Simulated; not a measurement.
Question: The mendelevium ion Md3+, configuration [Rn] 5f9 7s2 7p1 (not the ground configuration). Calculated with a radial shooting solver on a logarithmic mesh with Libxc functionals: scalar-relativistic Kohn-Sham, r2SCAN, spin-unpolarised, spherical densities, finite nucleus; meta-GGA in the generalised Kohn-Sham scheme; Fermi nuclear charge, rms radius 5.89 fm (estimated from 0.836 A^(1/3) + 0.57 fm). Some entries of the table are withheld. Estimate them.

| orbital | occ. | eigenvalue (eV) | <1/r> (bohr^-1) |
|---|---|---|---|
| 1s | 2 | -146423.6 | 146.7 |
| 2s | 2 | -28499.57 | 34.68 |
| 2p | 6 | (1) | 27.27 |
| 3s | 2 | -7465.250 | (2) |
| 3p | 6 | -5914.026 | 10.61 |
| 3d | 10 | -4755.147 | 9.710 |
| 4s | 2 | -2053.502 | 5.542 |
| 4p | 6 | -1547.494 | 4.748 |
| 4d | 10 | -1103.570 | 4.277 |
| 4f | 14 | -658.3780 | 3.933 |
| 5s | 2 | -520.1869 | (3) |
| 5p | 6 | -357.7117 | 2.179 |
| 5d | 10 | -203.4464 | 1.847 |
| 6s | 2 | -113.9134 | (4) |
| 6p | 6 | -71.5356 | 0.9125 |
| 5f | 9 | -60.0095 | 1.374 |
| 7s | 2 | -31.7790 | (5) |
| 7p | 1 | -22.1756 | 0.3910 |

Answer: 
(1) 2p eigenvalue (eV): -22808.00
(2) 3s <1/r> (bohr^-1): 12.65
(3) 5s <1/r> (bohr^-1): 2.562
(4) 6s <1/r> (bohr^-1): 1.138
(5) 7s <1/r> (bohr^-1): 0.4799

Timing: the run behind this took 0.15 s (wall time) on one thread (processor not recorded).
